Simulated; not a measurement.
**One arrangement of a pair**

The pair of CO (SMILES [C-]#[O+], atoms 1–2) and SiH3F (SMILES [SiH3]F, atoms 3–7), both closed shells, in one local arrangement (a lower one may exist), relaxed at PBE0-D4/def2-TZVP:

```
7
angstrom
C -0.3858 -0.5373 -2.2820
O -0.1543 -0.1808 -3.3213
Si 0.0885 0.1146 1.1436
F 0.7664 1.1252 0.1013
H 0.4212 0.5878 2.5088
H 0.6411 -1.2403 0.9165
H -1.3771 0.1307 0.9331
```

Program: an electronic-structure code. Basis: def2-TZVPPD, with def2-QZVPPD for the basis limit. Cores are frozen in the correlated methods. B3LYP uses VWN-RPA correlation. Extrapolation: Hartree–Fock as exp(−7.88 √X), correlation as X^−2.97. Interaction energies count from these two fragments, frozen as in the pair, with the counterpoise correction; negative means bound.

**Question.** What is the interaction energy by CCSD(T) at an estimated basis limit (MP2 extrapolated from triple and quadruple zeta, plus CCSD(T) − MP2 in triple zeta)? (Judge from chemistry; the value comes from the calculation.)

**Answer.** Computed: -1.12 kcal/mol. Hartree–Fock alone gives 0.26 kcal/mol at the basis limit, so without correlation the pair would not bind at this distance. It counts from the two fragments frozen as in the pair.

The same quantity by other methods in triple zeta, and each one's difference from that estimate:
```csv
method,E_int (kcal/mol),difference
PBE-D4,-1.33,-0.22
revPBE-D4,-0.90,0.22
BLYP-D4,-0.90,0.22
r2SCAN-D4,-1.07,0.04
B97M-V,-1.28,-0.16
PBE0-D4,-1.23,-0.12
B3LYP-D4,-1.07,0.05
HSE06-D4,-1.23,-0.12
wB97X-V,-1.21,-0.09
wB97M-V,-1.18,-0.07
B2PLYP,-0.44,0.68
HF,0.26,1.38
MP2,-0.95,0.17
CCSD,-0.76,0.36
CCSD(T),-0.95,0.16
```
Differences are method less estimate.

**Question.** Which atoms make the shortest contact between the fragments?

**Answer.** C1 and F4, 3.13 Å apart.

Basis-set superposition shift (counterpoise-corrected less uncorrected): CCSD(T) 0.30; MP2 0.30; HF 0.04; PBE0-D4 0.05; wB97M-V 0.05 kcal/mol.

The T1 diagnostic stays at or below 0.020.

For scale, one of the runs: CCSD(T)/def2-TZVPPD, 216 basis functions, launched by `dft run in.yaml --threads 4 --pin off --events-out ev --progress --plain --max-ram 9574MiB`. Hardware: 4 CPU threads of an Arm Neoverse V1, shared host. Wall time 54 s; peak host memory 3.2 GiB.
